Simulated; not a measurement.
A set of 12 reactions (ligand exchange), with CCSD(T)/CBS values in kJ/mol:

```tsv
reaction	ΔE
`CO[SiH2]S[SiH](F)F` + `[NH2][GeH3]` → `F[SiH](F)[NH][GeH3]` + `CO[SiH2]S`	-18.0
`BB` + `N[SiH2]F` → `BN[SiH2]F` + BH₃	-131.8
`CB(O)[SiH2][SiH3]` + `[CH3][AlH][OH]` → `[CH3][AlH][O][SiH2][SiH3]` + `CBO`	-118.3
`CBC(O)F` + `C=N` → `C=NBC` + `OCF`	-123.6
`N[SiH](N)N[SiH3]` + `OC(F)[SiH3]` → `FC([SiH3])O[SiH3]` + `N[SiH](N)N`	-26.4
`C[SiH2]C=O` + `[SH][SbH2]` → `C[SiH2][S][SbH2]` + `C=O`	-84.2
`O[SiH](O)N[Si](F)(F)F` + `CC(C)(C)N` → `CC(C)(C)N[Si](F)(F)F` + `N[SiH](O)O`	9.8
`NB/N=C/O` + `NC=O` → `NBNC=O` + `N=CO`	-12.6
`C[C](=O)[GeH2][F]` + `[CH3][Zn][TeH]` → `[CH3][Zn][Te][GeH2][F]` + `CC=O`	-108.2
`CO[SiH2]S[SiH](F)F` + `O[SiH](O)F` → `CO[SiH2]O[SiH](O)F` + `F[SiH](F)S`	-59.1
`[OH][GeH2][NH]CF` + H₂Te → `[OH][GeH2][TeH]` + `NCF`	-49.1
`C=CN(C)[SiH2]Cl` + H–F → `F[SiH2]Cl` + `C=CNC`	-61.5
```

Isolated molecules relaxed with PBE0-D4/def2-TZVP; ΔE leaves out vibrations. CBS: MP2 limit from def2 TZ/QZ plus the TZ coupled-cluster correction, frozen cores. This one scheme is used for every species. DFT in def2-TZVPP. B3LYP here is the variant with VWN-RPA as its local correlation; programs differ in this. def2 core potentials past Kr. For Ge, Sb, Te outer-core shells are correlated without core-valence functions, which leaves a few kJ/mol of doubt a bond. Scalar relativity is left out up to krypton. Each species was taken in one conformer, which may not be the lowest.

Give the mean, mean absolute and largest difference (level minus CCSD(T)/CBS, kJ/mol) for: PBE0-D4, B3LYP-D4, ωB97X-V, PBE, r2SCAN, B3LYP, HF/def2-TZVPP, MP2/def2-TZVPP, SCS-MP2/def2-TZVPP, CCSD/def2-TZVPP, MP2/def2-QZVPP, HF/CBS(def2), MP2/CBS(def2), CCSD/CBS(def2). (Best estimate.)

The calculation gave: 
```csv
level,mean,mean absolute,largest
PBE0-D4,3.0,6.7,13.8
B3LYP-D4,-0.2,4.4,-11.3
ωB97X-V,1.6,3.4,-9.9
PBE,4.9,11.6,24.4
r2SCAN,1.1,6.6,-15.1
B3LYP,-1.6,8.7,-25.3
HF/def2-TZVPP,-8.1,11.4,-34.1
MP2/def2-TZVPP,-1.3,3.5,-9.9
SCS-MP2/def2-TZVPP,-2.3,3.8,-10.0
CCSD/def2-TZVPP,-0.5,3.9,7.7
MP2/def2-QZVPP,-1.9,4.1,-8.8
HF/CBS(def2),-8.9,12.2,-35.7
MP2/CBS(def2),-2.0,4.9,-10.0
CCSD/CBS(def2),-1.2,2.0,-4.9
```

The largest T1 diagnostic in the set is 0.016, for `NC=O` (customary mark 0.02).

CCSD(T)/CBS is a level of theory with its own doubt, and the functionals carry their triple-zeta basis error, so these figures describe this set and don't rank the functionals.

Wall-clock times of runs on species here (2 to 19 atoms): PBE0-D4/def2-TZVPP single point (47 runs), 0.15 to 15 s each on 2 to 5 threads, plus one NVIDIA H100 GPU for 5 of the runs; wB97X-V/def2-TZVPP single point (47 runs), 0.4 to 22 s each on 2 to 5 threads, plus one NVIDIA H100 GPU for 5 of the runs; PBE0-D4/def2-TZVP relaxation (47 runs), 0.76 s to 2.1 min each on 2 to 5 threads, plus one NVIDIA H100 GPU for 7 of the runs; PBE0-D4/def2-TZVP vibrational analysis (37 runs), 1.2 s to 5.1 min each on 2 to 4 threads, plus one NVIDIA H100 GPU for 4 of the runs. They ran on various AMD EPYC, Arm Neoverse and Intel Xeon processors (where recorded). Some hosts and some GPUs were shared, and the program was a development build.
